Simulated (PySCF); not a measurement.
Pa⁷⁵⁺: ionisation energy

Pa⁷⁵⁺ [Ne] 3s2 3p4 (3P) → Pa⁷⁶⁺ [Ne] 3s2 3p3 (4S), as a difference of total energies. All numbers are calculated (PySCF 2.14, the spin-free X2C one-electron Hamiltonian (Gaussian nucleus), in an even-tempered Gaussian basis (17 s from 25 bohr⁻², ratio 2.5; 13 p from 32 bohr⁻², ratio 2.5; 4 d from 130 bohr⁻², ratio 2.7; 4 f from 190 bohr⁻², ratio 2.7)). Correlated levels: outer shells: 1s2 frozen; virtual orbitals above 40 to 60 times the deepest correlated orbital energy dropped. The calculations carry no spin-orbit coupling.

```tsv
method	ionisation energy (eV)
UHF	10063.1
LDA	10065.2
PBE	10067.7
PBE0	10067.0
r2SCAN	10066.9
TPSS	10068.1
revPBE	10067.5
MP2 (outer shells)	10064.4
SCS-MP2 (outer shells)	10064.5
```

Spin-orbit coupling is strong in these open shells (close to jj coupling). The scalar numbers leave it out and a first-order estimate fails, so it can dominate the gap to the real levels.

The ground level that NIST lists for one species does not belong to the high-spin term computed here, so part of any gap is the choice of state.

Breit and QED terms and the two-electron picture change are absent.

For comparison: 9790 ± 100 eV (theoretical estimate listed by NIST; NIST Atomic Spectra Database, ionization energies).
